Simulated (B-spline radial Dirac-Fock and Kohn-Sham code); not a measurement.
## Magnetic form factor of the 5f shell of Cm³⁺

System: the Cm³⁺ ion, [Rn] 5f7.

Level of theory: configuration-average Dirac-Fock orbitals; a radial B-spline solver. ⟨j_K⟩ is the integral of the 5f radial density with the spherical Bessel function j_K(4πsr), s = sin θ/λ.

Hund's rules give S = 7/2, L = 0, J = 7/2 for 5f7, so g = 2.000, and the dipole approximation is F = ⟨j0⟩ + C₂⟨j2⟩ with C₂ = (2 − g)/g = 0.000.

```
s (Å⁻¹)     ⟨j0⟩     ⟨j2⟩    ⟨j4⟩    ⟨j6⟩  F (dipole)
      0   1.0000   0.0000  0.0000  0.0000      1.0000
   0.09   0.9047   0.0371  0.0007  0.0000      0.9047
   0.11   0.8616   0.0533  0.0015  0.0000      0.8616
   0.13   0.8130   0.0710  0.0027  0.0001      0.8130
   0.16   0.7326   0.0988  0.0057  0.0003      0.7326
    0.2   0.6182   0.1352  0.0119  0.0008      0.6182
   0.25   0.4763   0.1736  0.0234  0.0024      0.4763
    0.3   0.3474   0.2000  0.0378  0.0053      0.3474
   0.37   0.2008   0.2149  0.0599  0.0118      0.2008
   0.46   0.0749   0.2027  0.0851  0.0235      0.0749
   0.56   0.0030   0.1649  0.1028  0.0382      0.0030
   0.69  -0.0233   0.1058  0.1075  0.0546     -0.0233
   0.84  -0.0124   0.0496  0.0936  0.0653     -0.0124
   1.03   0.0110   0.0094  0.0638  0.0653      0.0110
   1.27   0.0247  -0.0044  0.0293  0.0514      0.0247
   1.56   0.0206   0.0012  0.0059  0.0296      0.0206
```

Radial moments of the shell: ⟨r²⟩ = 1.692, ⟨r⁴⟩ = 5.637, ⟨r⁶⟩ = 34.13 in powers of bohr.

Values without a named source are computed, but for edge energies of neutral atoms, which are taken from tables.
